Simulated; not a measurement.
## Ligand exchange: C3H8AlCl + C3H9MgN → C3H10AlN + C3H7ClMg

Species: C3H8AlCl `C[CH](C)[AlH][Cl]`, singlet; C3H9MgN `C[CH](C)[Mg][NH2]`, singlet; C3H10AlN `C[CH](C)[AlH][NH2]`, singlet; C3H7ClMg `C[CH](C)[Mg][Cl]`, singlet. The partners trade Cl for NH2: Al–Cl and Mg–NH2 bonds give way to Al–NH2 and Mg–Cl.

Shapes, held fixed at every level: PBE0-D4/def2-TZVP. Flexible molecules stand in one conformer, not always the lowest. Programs: an electronic-structure code. Electronic energies: no zero-point or thermal term.

```csv
level,kind,ΔE (kJ/mol),less CCSD(T)/def2-TZVPP
HF/def2-SVP,Hartree–Fock,-89.7,-14.5
PBE-D4/def2-TZVPP,GGA,-74.5,+0.7
B3LYP-D4/def2-TZVPP,global hybrid,-78.6,-3.4
BHLYP-D4/def2-TZVPP,global hybrid,-81.9,-6.7
r2SCAN0-D4/def2-TZVPP,global hybrid,-80.4,-5.2
wB97X-V/def2-TZVPP,range-separated hybrid,-78.0,-2.8
CCSD/def2-TZVPP,coupled cluster or CI,-76.6,-1.4
CCSD(T)/def2-TZVPP,coupled cluster or CI,-75.2,0.0
```

The highest level, CCSD(T)/def2-TZVPP, gives ΔE = -75.2 kJ/mol; the levels span -89.7 to -74.5. The column of differences is taken from that level and isn't an error. No measured value is set beside it here. Correlated rows may include outer-core shells of Mg, which these sets cover unevenly.

Run times: 30 timed runs behind this (inputs of 12 to 15 atoms) needed 1.4 s to 3.8 min of wall time each (median 6.5 s), on 2 to 4 threads of various AMD EPYC and Arm Neoverse processors (where recorded), plus one NVIDIA H100 GPU for 7 of the runs. Some hosts and some GPUs were shared, so the times are rough. The program was a development build.
